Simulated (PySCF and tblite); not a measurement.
Values are calculated unless marked as measured or tabulated.
**C₇H₇N, numbered as in [CH2:1]=[CH:2][c:3]1[cH:4][cH:5][cH:6][cH:7][n:8]1: conformational analysis**

The ensemble was built from 60 distance-geometry starts (ETKDG and KDG, MMFF94s, GFN2-xTB) and rests on GFN2-xTB geometries. Weights use PBE0-D3(BJ)/def2-SVP (IEF-PCM, chloroform) energies plus GFN2-xTB zero-point and thermal terms (modes under about 100 cm⁻¹ blended into free rotors). Symmetry numbers and mirror images are counted. Conformers within 3 kcal/mol (GFN2-xTB free energy) were kept, 10 at most. GIAO shieldings: WP04/pcSseg-1 (IEF-PCM, chloroform). Couplings: B3LYP/6-31G* with pcJ-1 on H (gas phase; spin-dipole term only for pairs with B, N, F, Si or P). Couplings are for ¹H. H–H couplings come out 0.1 to 0.9 Hz lower than with pcJ-1 on all atoms. Shifts are against TMS (¹H), TMS (¹³C) at the same level; of two unlike H on one atom, a is the less shielded. Run with PySCF (density fitting) and tblite.

Torsions listed: C1–C2–C3–N8.

```json
{"conformer": "1", "shape": "0°", "symmetry": "Cs", "E(GFN2) kcal/mol": "0.00", "E(DFT) kcal/mol": "0.00", "G(298.15 K) kcal/mol": "0.00", "weight %": "81.9", "dipole D": "2.36"}
{"conformer": "2", "shape": "180°", "symmetry": "Cs", "E(GFN2) kcal/mol": "0.43", "E(DFT) kcal/mol": "0.96", "G(298.15 K) kcal/mol": "0.90", "weight %": "18.1", "dipole D": "2.55"}
```

Weights (%) against temperature:

```tsv
T (K)	1	2	S(mix) cal/mol/K
250	85.9	14.1	0.81
273.15	83.9	16.1	0.88
298.15	81.9	18.1	0.94
323.15	80.1	19.9	0.99
373.15	76.9	23.1	1.07
```

Averaged shifts at 298.15 K. ¹H: 8.61 (H7, 1H), 7.80 (H5, 1H), 7.27 (H4, 1H), 7.17 (H6, 1H), 6.84 (H1a, 1H), 6.72 (H2, 1H), 5.67 (H1b, 1H) ppm. ¹³C: 161.8 (C3), 155.7 (C7), 144.0 (C5), 142.8 (C2), 128.6 (C4), 128.0 (C6), 125.8 (C1) ppm.

Averaged couplings (Hz): ²J(H1a,H1b) 0.3, ³J(H1a,H2) 16.7, ³J(H1b,H2) 11.6, ³J(H4,H5) 8.7, ³J(H5,H6) 8.3, ³J(H6,H7) 5.3.

Coordinates of conformer 1 (Å):

```xyz
15

C    -2.660    0.573    0.599
C    -1.865   -0.327    0.036
C    -0.426   -0.141   -0.121
C     0.356   -1.133   -0.721
C     1.717   -0.926   -0.855
C     2.261    0.261   -0.388
C     1.403    1.185    0.192
N     0.107    0.997    0.324
H    -2.255    1.499    0.969
H    -3.720    0.414    0.704
H    -2.258   -1.263   -0.340
H    -0.102   -2.046   -1.072
H     2.344   -1.677   -1.315
H     3.317    0.463   -0.472
H     1.776    2.128    0.572
```

Coordinates of conformer 2 (Å):

```xyz
15

C    -2.792   -0.112    0.059
C    -1.696   -0.859    0.059
C    -0.320   -0.385    0.166
C     0.035    0.961    0.290
C     1.373    1.296    0.384
C     2.323    0.287    0.351
C     1.876   -1.020    0.224
N     0.603   -1.348    0.136
H    -2.769    0.962    0.141
H    -3.770   -0.555   -0.025
H    -1.767   -1.935   -0.026
H    -0.722    1.728    0.314
H     1.672    2.330    0.483
H     3.377    0.507    0.420
H     2.572   -1.849    0.193
```

Shifts are unscaled: against experiment ¹³C can be off by 15 ppm or more and ¹H by 0.8 ppm.

Search and properties took 80 s on 1 thread of Intel Xeon 6975P-C (shared host) (rough), launched as `OMP_NUM_THREADS=1 python ens_run.py task.json out`.
